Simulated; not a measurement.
The numbers below are computed, except where a source is named.
Ga3+, 28 electrons, occupied as [Ne] 3s1.5 3p6 3d10 4f0.5 (fractional occupations, a model configuration). Code: a radial shooting solver on a logarithmic mesh with Libxc functionals. Model: scalar-relativistic Kohn-Sham, PBE, spin-polarised, spherical densities, finite nucleus; open shells are filled with parallel spins first; Fermi nuclear charge, rms radius 3.9973 fm.

Unscreened Slater integrals over Kohn-Sham orbitals (cm^-1). They are taken over the spin-up orbitals. Empty in this configuration: 4s.

| integral | value |
|---|---|
| F0(4f,4f) | 41937 |
| F2(4f,4f) | 23440 |
| F4(4f,4f) | 15675 |
| F6(4f,4f) | 11608 |
| F0(4f,3d) | 52368 |
| F2(4f,3d) | 3319.4 |
| F4(4f,3d) | 764.78 |
| G1(4f,3d) | 680.37 |
| G3(4f,3d) | 383.22 |
| G5(4f,3d) | 260.85 |
| F0(4f,3p) | 52390 |
| F2(4f,3p) | 2503.2 |
| G2(4f,3p) | 178.81 |
| G4(4f,3p) | 114.24 |
| F0(4f,3s) | 52393 |
| G3(4f,3s) | 101.95 |
| F0(4f,4s) | 51664 |
| G3(4f,4s) | 5680.3 |
| F0(3d,3d) | 266400 |
| F2(3d,3d) | 124390 |
| F4(3d,3d) | 77610 |
| F0(3d,3p) | 278740 |
| F2(3d,3p) | 132370 |
| G1(3d,3p) | 162670 |
| G3(3d,3p) | 99338 |
| F0(3d,3s) | 283300 |
| G2(3d,3s) | 123730 |
| F0(3d,4s) | 131410 |
| G2(3d,4s) | 14337 |
| F0(3p,3p) | 294450 |
| F2(3p,3p) | 147250 |
| F0(3p,3s) | 299320 |
| G1(3p,3s) | 198050 |
| F0(3p,4s) | 133230 |
| G1(3p,4s) | 9374.1 |
| F0(3s,3s) | 304640 |
| F0(3s,4s) | 133700 |
| G0(3s,4s) | 6830.9 |
| F0(4s,4s) | 104540 |

Derived for the open shells (J is the average intra-shell exchange parameter used in DFT+U). 4f: F4/F2 = 0.669, F6/F2 = 0.495, J = (286 F2 + 195 F4 + 250 F6)/6435 = 1968 cm^-1.

The calculation behind this took 0.21 s (wall time) on one thread (processor not recorded).
